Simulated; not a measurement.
Molecule: furan-2-ol, C₄H₄O₂ (charge 0, singlet). SMILES: Oc1ccco1

Atoms: O1, C2, C3, C4, C5, O6, H7, H8, H9, H10. Bonds: O1-C2, O1-H7, C2-C3, C2-O6, C3-C4, C3-H8, C4-C5, C4-H9, C5-O6, C5-H10.

Optimised bond lengths (Å) and angles (degrees) at several levels: HF/def2-TZVP with the program; SVWN5/def2-TZVP with the program; PBE/def2-TZVP with the program; r2SCAN/def2-TZVP with the program; B3LYP-D3(BJ)/def2-TZVP with the program; PBE0/def2-TZVP with the program; wB97X-V/def2-TZVP with the program.

```tsv
coordinate	HF/def2-TZVP	SVWN5/def2-TZVP	PBE/def2-TZVP	r2SCAN/def2-TZVP	B3LYP-D3(BJ)/def2-TZVP	PBE0/def2-TZVP	wB97X-V/def2-TZVP
O1-C2	1.323	1.329	1.348	1.339	1.341	1.334	[?]
O1-H7	0.944	0.977	0.975	0.966	0.966	0.963	[?]
C2-C3	1.337	1.357	1.366	1.358	1.355	1.353	[?]
C2-O6	1.325	1.343	1.361	1.352	1.352	1.342	[?]
C3-C4	1.445	1.424	1.437	1.433	1.437	1.432	[?]
C3-H8	1.067	1.086	1.084	1.077	1.075	1.076	[?]
C4-C5	1.330	1.353	1.361	1.353	1.351	1.348	1.348
C4-H9	1.069	1.088	1.086	1.079	1.077	1.079	[?]
C2-O1-H7	110.2	108.6	108.1	108.3	109.0	108.7	108.6
O1-C2-C3	131.2	131.7	131.4	131.5	131.4	131.4	131.4
```

What belongs in the gaps?


- O1-C2, wB97X-V/def2-TZVP: 1.342
- O1-H7, wB97X-V/def2-TZVP: 0.965
- C2-C3, wB97X-V/def2-TZVP: 1.352
- C2-O6, wB97X-V/def2-TZVP: 1.347
- C3-C4, wB97X-V/def2-TZVP: 1.441
- C3-H8, wB97X-V/def2-TZVP: 1.078
- C4-H9, wB97X-V/def2-TZVP: 1.080
